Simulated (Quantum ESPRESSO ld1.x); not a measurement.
ld1.x (Quantum ESPRESSO 7.5) input

```
 &input
    zed=84.0,
    iswitch=1,
    rel=2,
    dft='BLYP',
    config='[Ar] 3d4',
    rel_dist='average',
    verbosity='high',
    lsmall=.true.,
    prefix='ld1',
    max_out_wfc=37,
    file_charge='ld1.rho',
 /
```

It prints, in part:

```
     Program LD1 v.7.5 starts

     --------------------------- All-electron run ----------------------------

     dirac relativistic calculation

     atomic number is 84.00
     dft =BLYP   lsd =0 sic =0 latt =0  beta=0.20 tr2=1.0E-14
     Exchange-correlation= BLYP
                           (   1   3   1   3   0   0   0)
     mesh =2131 r(mesh) = 100.40211 a.u. xmin = -8.00 dx = 0.00800
     1 Ry =  13.60569312 eV, c = 137.03599908

     n l j   nl                  e(Ry)          e(Ha)          e(eV)
     Spin orbit split results
     1 0 0.5 1S 1( 2.00)   -7176.527474116   -3588.263737058 -97641.6305016
     2 0 0.5 2S 1( 2.00)   -1557.879978583    -778.939989291 -21196.0369111
     2 1 0.5 2P 1( 2.00)   -1512.523801833    -756.261900917 -20578.9346890
     2 1 1.5 2P 1( 4.00)   -1329.833325225    -664.916662612 -18093.3041277
     3 0 0.5 3S 1( 2.00)    -589.434736252    -294.717368126  -8019.6681375
     3 1 0.5 3P 1( 2.00)    -571.104120825    -285.552060412  -7770.2674092
     3 1 1.5 3P 1( 4.00)    -525.113794318    -262.556897159  -7144.5371401
     3 2 1.5 3D 1( 1.60)    -498.716611636    -249.358305818  -6785.3851733
     3 2 2.5 3D 1( 2.40)    -488.522309891    -244.261154946  -6646.6846321
     Averaged results
     1 0     1S 1( 2.00)   -7176.527474116   -3588.263737058 -97641.6305016
     2 0     2S 1( 2.00)   -1557.879978583    -778.939989291 -21196.0369111
     2 1     2P 1( 6.00)   -1390.730150761    -695.365075381 -18921.8476482
     3 0     3S 1( 2.00)    -589.434736252    -294.717368126  -8019.6681375
     3 1     3P 1( 6.00)    -540.443903153    -270.221951577  -7353.1138965
     3 2     3D 1( 4.00)    -492.600030589    -246.300015295  -6702.1648486

     final scf error:  3.8E-15 reached in  33 iterations

     Etot =  -36667.494025 Ry,  -18333.747013 Ha, -498886.671295 eV

     Ekin =   44229.296338 Ry,   22114.648169 Ha,  601770.233021 eV
     Encl =  -85020.219095 Ry,  -42510.109547 Ha,-1156759.010255 eV
     Eh   =    4605.334643 Ry,    2302.667321 Ha,   62658.769878 eV
     Exc  =    -481.905911 Ry,    -240.952955 Ha,   -6556.663939 eV

     normalization and overlap integrals

     s(1S/1S) =  1.000000  <r> =   0.0155  <r2> =    0.0003  r(max) =   0.0094
     LC norm =  0.89652455 + SC norm =  0.10347545 =  1.00000000
     s(2S/2S) =  1.000000  <r> =   0.0643  <r2> =    0.0050  r(max) =   0.0553
     LC norm =  0.97579013 + SC norm =  0.02420987 =  1.00000000
     s(2P/2P) =  1.000000  <r> =   0.0526  <r2> =    0.0035  r(max) =   0.0408
     LC norm =  0.97576859 + SC norm =  0.02423141 =  1.00000000
     s(2P/2P) =  1.000000  <r> =   0.0616  <r2> =    0.0046  r(max) =   0.0483
     LC norm =  0.97876525 + SC norm =  0.02123475 =  1.00000000
     s(3S/3S) =  1.000000  <r> =   0.1605  <r2> =    0.0296  r(max) =   0.1516
     LC norm =  0.99100837 + SC norm =  0.00899163 =  1.00000000
     s(3P/3P) =  1.000000  <r> =   0.1506  <r2> =    0.0265  r(max) =   0.1410
     LC norm =  0.99108770 + SC norm =  0.00891230 =  1.00000000
     s(3P/3P) =  1.000000  <r> =   0.1649  <r2> =    0.0315  r(max) =   0.1552
     LC norm =  0.99189492 + SC norm =  0.00810508 =  1.00000000
     s(3D/3D) =  1.000000  <r> =   0.1414  <r2> =    0.0232  r(max) =   0.1192
     LC norm =  0.99209529 + SC norm =  0.00790471 =  1.00000000
     s(3D/3D) =  1.000000  <r> =   0.1457  <r2> =    0.0245  r(max) =   0.1231
     LC norm =  0.99230444 + SC norm =  0.00769556 =  1.00000000

     LC charge = 21.51188248 + SC charge =  0.48811752 = 22.00000000

     ------------------------ End of All-electron run ------------------------
```

Run on one thread of a shared host, so times are rough (Intel(R) Xeon(R) Processor @ 2.60GHz): 0.44 s of CPU time, 0.94 s wall, 33 iterations on 2131 mesh points.
